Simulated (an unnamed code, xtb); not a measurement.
Process, species as SMILES: CC1=C[CH-]1 -> CC1=[C-]C1
Geometries: B3LYP-D3(BJ)/def2-TZVP minima from the unnamed code. Unstable Hartree-Fock reference: CC1=C[CH-]1.

Quantity: isomerisation energy (electronic energy difference), in kcal/mol. Valence correlation only, unless marked. No spin-orbit coupling. No relativistic terms. Anions need diffuse functions: aug- sets have them; def2-D sets add few; the other sets have none. Basis-set limits of correlation are two-point, X^-3; Hartree-Fock from the larger set. [CCSD(T)-MP2]/basis is that difference in the basis named.

| level | program | isomerisation energy (kcal/mol) |
|---|---|---|
| GFN2-xTB | xtb | … |
| SVWN5/def2-TZVPD | unnamed code | -31.6 |
| PBE-D4/def2-TZVPD | unnamed code + dftd4 | -32.1 |
| BLYP/def2-TZVPD | unnamed code | -31.9 |
| revPBE-D4/def2-TZVPD | unnamed code + dftd4 | … |
| r2SCAN-D3(BJ)/def2-TZVPD | unnamed code + dftd3 | … |
| B3LYP-D3(BJ)/def2-TZVPD | unnamed code + dftd3 | … |
| PBE0/6-31G* | unnamed code | -40.7 |
| HSE06/def2-TZVPD | unnamed code | -34.8 |
| CAM-B3LYP/def2-TZVPD | unnamed code | -35.6 |
| LC-wPBE-D3(BJ)/def2-TZVPD | unnamed code + dftd3 | -37.0 |
| SCS-MP2/6-31G | unnamed code | -41.0 |
| CCSD/cc-pVDZ | unnamed code | -40.2 |
| CCSD/cc-pwCVTZ | unnamed code | -38.0 |
| CCSD/cc-pVQZ | unnamed code | -36.8 |
| RI-MP2/CBS(aug-cc-pVTZ,aug-cc-pVQZ)+[CCSD(T)-MP2]/aug-cc-pVTZ | unnamed code | -33.4 |

Q: Fill in the missing entries.

A: 
- GFN2-xTB, isomerisation energy (kcal/mol): -34.9
- revPBE-D4/def2-TZVPD, isomerisation energy (kcal/mol): -32.2
- r2SCAN-D3(BJ)/def2-TZVPD, isomerisation energy (kcal/mol): -34.2
- B3LYP-D3(BJ)/def2-TZVPD, isomerisation energy (kcal/mol): -34.0
